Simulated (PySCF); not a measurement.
CdCl₂, charge +1, doublet, geometry from GFN2-xTB (strongly bent here, whereas the neutral CdCl₂ molecule is linear in the gas phase, so the values belong to this shape only) (a state made from the parent by changing its charge; the spin is typed, not shown lowest) (core potentials on Cd).

The PySCF input:
```python
from pyscf import gto, scf, dft

mol = gto.M(
    atom='''
Cd   -0.45611652    0.20968775   -0.35721888
Cl    1.81680333    0.05012491   -0.79008748
Cl   -0.52894491   -0.64218445    1.79870550
''',
    basis='def2-tzvp',
    ecp={'Cd': 'def2-tzvp'},
    charge=1,
    spin=1,
    verbose=3,
)

mf = dft.UKS(mol)
mf.xc = 'b97m_v'
mf = mf.density_fit(auxbasis='def2-universal-jkfit')
mf.kernel()
```

Task: Estimate the <S^2> that DF-B97M-V/def2-TZVP (PySCF) returns for this input.

Result: 0.754

Task: What is the computed total energy (DF-B97M-V/def2-TZVP)?

Result: -1087.626667 Ha

Task: Estimate the nuclear repulsion energy that DF-B97M-V/def2-TZVP returns for this input.

Result: 198.0941 Eh

Task: What number of basis functions does DF-B97M-V/def2-TZVP give?

Result: 114

Task: Give the Mulliken (on the basis functions themselves) charges in atom order at the level DF-B97M-V/def2-TZVP.

Result: Cd1 1.11, Cl2 -0.05, Cl3 -0.05

Task: Predict the HOMO energy from DF-B97M-V/def2-TZVP.

Result: -13.81 eV

These values belong to the state on which the SCF converged, which isn't shown to be the lowest.
